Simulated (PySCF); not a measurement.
**Small edits and their spectra**

Starting compound: SMILES C/C(C=O)=N/[SiH2]O[SiH3], C3H9NO2Si2.

¹H NMR (500 MHz, computed): δ 9.60 (s, 1H), 5.44 (s, 2H), 5.19 (s, 3H), 2.37 (s, 3H). ¹³C{¹H} NMR (computed): δ 193.8 (CH), 181.3 (C), 27.2 (CH3).

Non-relativistic Hamiltonian, equivalent nuclei averaged, a single conformation, no solvent model. GIAO PBE0/pcSseg-1 shieldings; GFN2-xTB structure; PySCF 2.14.

Scale: ¹H (σref 31.72) and ¹³C (σref 186.93) against TMS (reference shieldings calculated alike). Where no couplings were computed, multiplicities follow the n + 1 count of equivalent neighbours, and m marks all less simple cases (inequivalent or close neighbours, rings, F or P nearby). Shifts are as computed. Against solution values, carbons near 30 ppm lie about +3 ppm off and those near 130 ppm about +5 ppm. Of 1309 compounds with measured shifts, 239 miss one by over three times the rms of a fit or turn the order of signals round; such compounds aren't used in these exercises. OH and NH positions are gas-phase values without hydrogen bonding to other molecules.

**Question.** What are the spectra after this edit: NH inserted into a N-Si bond, giving `C/C(C=O)=N\N[SiH2]O[SiH3]`?

**Answer.** ¹H NMR (500 MHz, computed): δ 9.41 (s, 1H), 5.75 (br s, 1H), 5.43 (s, 2H), 5.26 (s, 3H), 1.89 (s, 3H). ¹³C{¹H} NMR (computed): δ 195.8 (CH), 148.8 (C), 4.6 (CH3).

**Question.** What are the spectra after this edit: ring closed by a new Si-C bond, giving `CC1=N[SiH2]O[SiH2]C1=O`?

**Answer.** ¹H NMR (500 MHz, computed): δ 5.40 (s, 2H), 5.22 (s, 2H), 2.43 (s, 3H). ¹³C{¹H} NMR (computed): δ 240.1 (C), 195.0 (C), 28.0 (CH3).

**Question.** What are the spectra after this edit: H on Si replaced by CH3, giving `C[SiH2]O[SiH2]/N=C(\C)C=O`?

**Answer.** ¹H NMR (500 MHz, computed): δ 9.20 (s, 1H), 5.59 (s, 2H), 5.29 (q, 2H), 2.23 (s, 3H), 0.38 (t, 3H). ¹³C{¹H} NMR (computed): δ 199.6 (CH), 179.4 (C), 25.0 (CH3), 0.1 (CH3).

Time and hardware: 4 timed runs behind this (PBE0/pcSseg-1 NMR shielding; inputs of 15 to 20 atoms) took 37 s to 1.7 min of wall time each, on one thread of Arm Neoverse N1 or Arm Neoverse V2. The hosts were shared with other jobs, which can slow a run.
